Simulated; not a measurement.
Program: an electronic-structure code. Geometries: PBE0-D4/def2-TZVP. ΔE: electronic, gas phase. CCSD(T)/CBS adds triple-zeta CCSD(T) − MP2 to the extrapolated MP2 energy (def2 sets, frozen cores). This one scheme is used for every species. Functionals use def2-TZVPP. One conformer a species, not always the lowest.

Reaction (substitution at a C–B bond): `OCCBF` + CH₃OH → `COCCO` + `BF`

```json
{"level": "ωB97X-V", "ΔE (eV)": "0.70"}
{"level": "PBE", "ΔE (eV)": "0.77"}
{"level": "PBE0", "ΔE (eV)": "0.78"}
{"level": "HF/def2-TZVPP", "ΔE (eV)": "0.63"}
{"level": "MP2/def2-TZVPP", "ΔE (eV)": "0.74"}
{"level": "CCSD(T)/def2-TZVPP", "ΔE (eV)": "0.71"}
{"level": "SCS-MP2/def2-QZVPP", "ΔE (eV)": "0.71"}
{"level": "MP2/CBS(def2)", "ΔE (eV)": "0.78"}
```

Question: What does CCSD(T)/CBS give? (Estimate.)

Answer: the program gave: +0.75 eV. The listed levels differ from it by -0.05, 0.02, 0.03, -0.12, -0.01, -0.04, -0.04, 0.03 eV.

Largest T1 diagnostic among the species: 0.013.

In def2-TZVPP, CCSD(T) changes the Hartree–Fock value by +0.08 eV (the triples alone add −0.00 eV) and MP2 changes it by +0.11 eV.

CCSD(T)/CBS has its own doubt, a few kJ/mol and more with outer-core shells, so smaller differences from it don't rank the levels.

Wall-clock times of runs on species here (4 to 13 atoms): PBE0-D4/def2-TZVPP single point (4 runs), 0.3 to 4.1 s each on 2 to 4 threads; CCSD(T)/def2-QZVPP single point (2 runs), 4.8 to 87 s each on 2 threads. They ran on AMD EPYC 7R13 or Intel Xeon Platinum 8259CL (where recorded). Some hosts were shared, and the program was a development build.
